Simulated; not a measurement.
# Si29H34(OH)2 nanodot, groups spread as far apart as possible (charge 0, multiplicity 1)

Calculation: PBE-D3(BJ)/def2-SVP.

```yaml
HOMO: -5.98 eV
dipole_moment: 1.41 D
LUMO: -2.52 eV
HOMO–LUMO gap: 3.46 eV
vertical ionisation energy (Delta-SCF): 7.39 eV
total_energy: -232951.45 eV
```

```xyz
67

Si     0.0087     0.0014    -0.0599
Si    -1.3395    -1.3635     1.2953
Si    -1.3630     1.3500    -1.4109
Si     1.3592    -1.3709    -1.4077
Si     1.3549     1.3489     1.3177
Si    -2.6994    -2.7820    -0.0182
Si    -2.7483    -0.0264    -2.7328
Si    -2.7263    -0.0088     2.6396
Si    -2.6959     2.7355    -0.0441
Si    -0.0181    -2.7259    -2.7609
Si     0.0079    -2.7023     2.6929
Si    -0.0052     2.6883    -2.7982
Si    -0.0028     2.6924     2.7004
Si     2.7114    -2.7339    -0.0367
Si     2.7249    -0.0103    -2.7653
Si     2.7400    -0.0005     2.6666
Si     2.6993     2.7328    -0.0260
Si    -4.0782    -1.5157    -1.4685
Si    -4.0754     1.4818     1.4022
Si    -1.4566    -4.1194    -1.5070
Si    -1.4982    -1.4776    -4.1091
Si    -1.4904     1.4359     4.0363
Si    -1.4492     4.0733     1.4489
Si     1.4623    -4.0802     1.4469
Si     1.4916    -1.4570     4.0409
Si     1.4733     1.4368    -4.1443
Si     1.4388     4.0605    -1.5294
Si     4.0865    -1.4776     1.4127
Si     4.0598     1.4735    -1.5008
H     -3.6354     0.8493    -3.5881
H     -3.6072    -0.9093     3.4811
H     -3.5518     3.6131    -0.9288
H      0.8603    -3.5884    -3.6382
H     -0.8890    -3.5537     3.5617
H     -0.8868     3.5530    -3.6701
H      0.8842     3.5388     3.5821
H      3.5684    -3.6084    -0.9234
H      3.6124    -0.8881    -3.6178
H      3.6067     0.8959     3.5187
H     -4.7188    -2.4701    -2.4498
H     -5.1878    -0.8076    -0.7380
H     -5.1949     0.7889     0.6751
H     -4.6923     2.4448     2.3896
H     -2.4280    -4.7429    -2.4812
H     -0.7144    -5.2269    -0.8123
H     -2.4670    -2.4548    -4.7327
H     -0.7924    -0.7514    -5.2206
H     -2.4660     2.4062     4.6604
H     -0.7946     0.6997     5.1476
H     -2.4356     4.6916     2.4123
H     -0.7206     5.1903     0.7543
H      0.7409    -5.1968     0.7445
H      2.4437    -4.6976     2.4156
H      0.7921    -0.7326     5.1581
H      2.4616    -2.4358     4.6609
H      0.7684     0.7097    -5.2556
H      2.4419     2.4141    -4.7684
H      0.7003     5.1778    -0.8436
H      2.4148     4.6949    -2.4961
H      4.7112    -2.4495     2.3864
H      5.1990    -0.7745     0.6852
H      5.1826     0.7675    -0.7902
H      4.6867     2.4417    -2.4803
O     -3.5751    -3.8302     0.9961
H     -4.1050    -3.3650     1.6698
O      3.5991     3.6584     1.0835
H      4.2168     4.2896     0.6710
```
